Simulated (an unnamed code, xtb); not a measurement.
Ranking isomers of CH7KN2Si

4 gas-phase structures of CH7KN2Si, found in a search over its isomers (lower ones may exist). Each was relaxed with GFN2-xTB; where two conformers were screened, the lower at r2SCAN-D4/def2-SVP is listed:

A. a singlet given by its coordinates
B. `CN[Si@H](N)[K]`, a singlet
C. a singlet given by its coordinates
D. `C[Si](N)(N)[K]`, a singlet

C (Å):

```
atom    x (Å)   y (Å)    z (Å)
   C  -2.0483  2.0570   0.3693
   K   1.2546  3.0514   2.5711
   N   0.6155  1.0535   0.8715
   N   0.5090  3.7140   0.4111
  Si  -0.2144  2.3020  -0.1010
   H  -2.4393  1.1004   0.0374
   H  -2.1986  2.1225   1.4458
   H  -2.6476  2.8348  -0.0896
   H  -0.1051  1.8879  -1.5230
   H   0.0193  0.2426   0.9773
   H   1.4356  0.7351   0.3721
   H   0.2260  4.5347  -0.1026
```

Close contacts (Å): C1–Si5 1.91, K2–N3 2.70, K2–N4 2.38, K2–Si5 3.14, N3–Si5 1.79, N4–Si5 1.67, C1–H6 1.09, C1–H7 1.09, C1–H8 1.08, N3–H10 1.01, N3–H11 1.01, N4–H12 1.01, Si5–H9 1.49.

A (Å):

```yaml
atoms:
  - { symbol: C, position_ang: [2.1621, 3.1369, 2.1001] }
  - { symbol: K, position_ang: [0.8850, 1.1950, -0.6412] }
  - { symbol: N, position_ang: [1.1373, 2.3743, 1.4440] }
  - { symbol: N, position_ang: [-1.0044, 0.7188, 1.2237] }
  - { symbol: Si, position_ang: [0.0678, 1.5268, 2.3965] }
  - { symbol: H, position_ang: [2.9538, 2.4934, 2.5127] }
  - { symbol: H, position_ang: [2.6288, 3.8355, 1.4031] }
  - { symbol: H, position_ang: [1.7661, 3.7220, 2.9372] }
  - { symbol: H, position_ang: [-0.7881, 2.3111, 3.3141] }
  - { symbol: H, position_ang: [0.5918, 0.3905, 3.2045] }
  - { symbol: H, position_ang: [-1.3300, -0.1476, 1.6304] }
  - { symbol: H, position_ang: [-1.8338, 1.2854, 1.1015] }
```

Close contacts (Å): C1–N3 1.44, K2–N3 2.41, K2–N4 2.70, K2–Si5 3.16, N3–Si5 1.66, N4–Si5 1.78, C1–H6 1.10, C1–H7 1.09, C1–H8 1.10, N4–H11 1.01, N4–H12 1.01, Si5–H9 1.48, Si5–H10 1.49.

**Question.** Which do you expect lowest at r2SCAN-D4/def2-SVP, and how would the others follow?

**Answer.** Calculated order at r2SCAN-D4/def2-SVP: C (0.0), A (20.5), D (29.2), B (45.8) kcal/mol.

Energies above the lowest of each column, in kcal/mol:

```tsv
structure	GFN2-xTB	HF/STO-3G	r2SCAN-D4/def2-SVP
C	2.9	1.9	0.0
A	0.0	15.0	20.5
D	14.3	0.0	29.2
B	11.7	15.5	45.8
```

r2SCAN-D4/def2-SVP puts C lowest; GFN2-xTB picks A, HF/STO-3G picks D. Some further structures that were screened fall inside this span and aren't listed. Flexible structures stand in one conformer each, not always the lowest. Frequencies (B3LYP/6-31G*) were run for C alone.

Over these structures GFN2-xTB departs from r2SCAN-D4/def2-SVP by 10.7 kcal/mol on average once a common shift is removed. The r2SCAN-D4/def2-SVP energy: about 3 s on a shared host (unnamed code, xtb 6.7.1 (Pople sets with spherical d functions)).

Hardware for the timed runs behind this: 2 threads of Intel Xeon at 2.7 GHz. The machines were shared with other jobs. The unnamed code was a development build.
